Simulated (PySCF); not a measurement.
# Spinor energies of Th⁵³⁺ (thorium, charge +53)

Start: [Kr] 4d1; 4d3/2 filled at m_j = +3/2. Calculated with PySCF 2.14 in an uncontracted even-tempered set (16 s from 8.3 bohr⁻², ratio 2.8; 14 p from 11 bohr⁻², ratio 2.8; 9 d from 11 bohr⁻², ratio 2.8; 3 f from 38 bohr⁻², ratio 3): generalised Hartree-Fock with the X2C-1e Hamiltonian and a Gaussian nucleus; one run each with spin-orbit coupling (SO) switched off, then screened by Boettger's factors.

```csv
spinor shell,electrons,"ε, spin-free (eV)","ε, screened SO (eV)",weight of nominal j (screened SO),"rms radius, screened SO (bohr)"
1s1/2,2,-113205.5,-113134.7,1.000,0.0158
2s1/2,2,-23497.2,-23473.4,1.000,0.0639
2p1/2,2,-20181.0,-22706.3,1.000,0.0536
2p3/2,4,-20181.0,-19263.5,1.000,0.0629
3s1/2,2,-8001.2,-7992.4,1.000,0.161
3p1/2,2,-7052.4,-7653.2,1.000,0.153
3p3/2,4,-7052.4,-6825.9,1.000,0.171
3d3/2,4,-6205.3,-6304.7,1.000,0.148
3d5/2,6,-6205.3,-6131.8,1.000,0.152
4s1/2,2,-3716.1,-3712.9,1.000,0.338
4p1/2,2,-3370.8,-3568.6,1.000,0.330
4p3/2,4,-3370.8,-3295.0,1.000,0.355
4d3/2,1,-3054.5,-3086.8,1.000,0.339
```

```csv
quantity,spin-free,screened SO
E (hartree),-24301.77278,-24375.62598
M_J,3/2,3/2
⟨J²⟩,4.197,3.750
⟨L²⟩,6.001,6.194
⟨S²⟩,0.750,0.943
```

Each row is a mean over spinors that exchange with the open shell spreads, by up to 16.837 eV (4p1/2).

Breit and QED terms are absent; they matter most for the inner s and p1/2 levels.

Densities and radii are taken from the X2C orbitals without a picture-change correction, which distorts them close to the nucleus.

Without spin-orbit coupling the j labels of p, d and f shells carry no meaning; the spin-free column gives the mean over the occupied spinors of each nl shell, and its ⟨J²⟩ belongs to a mixture of degenerate components.
